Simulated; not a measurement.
Results of a calculation; reference values are marked as such.
All-electron atom: the beryllium ion Be3+ in 2s1 (not the ground configuration).

Code: a radial shooting solver on a logarithmic mesh with Libxc functionals. Model: non-relativistic Kohn-Sham, PBE, spin-polarised, spherical densities, point nucleus; open shells are filled with parallel spins first.

Energy parts (eV):
part                    energy
total                  -55.303
kinetic                 55.143
electron-nucleus      -109.565
Hartree                  8.310
exchange-correlation    -9.191

Orbitals (lengths in bohr, moments of r in powers of bohr):
1s up: occ. 0; eigenvalue (eV) -215.7837; <r^4> 0.07984
2s up: occ. 1; eigenvalue (eV) -49.5457; <r^4> 10.57
2p up: occ. 0; eigenvalue (eV) -47.8793; <r^4> 6.990
3d up: occ. 0; eigenvalue (eV) -18.4624; <r^4> 109.9

The highest occupied level is 2s up at -49.546 eV. The configuration is held as typed, so some empty levels lie below it. Virial ratio -V/T = 2.00289. Summed over all electrons, <r^2> = 2.543 bohr^2, which gives a Langevin (diamagnetic) susceptibility term of -2.01 x 10^-6 cm^3/mol. Spin moment in Bohr magnetons: 1. The spin density at the nucleus is 2.609 e/bohr^3 (2s 2.609), a Fermi contact field of 137 T. The density falls to 0.001 e/bohr^3 at r = 2.67 bohr.

Timing: the calculation behind this took 0.05 s of wall time on one thread (processor not recorded).
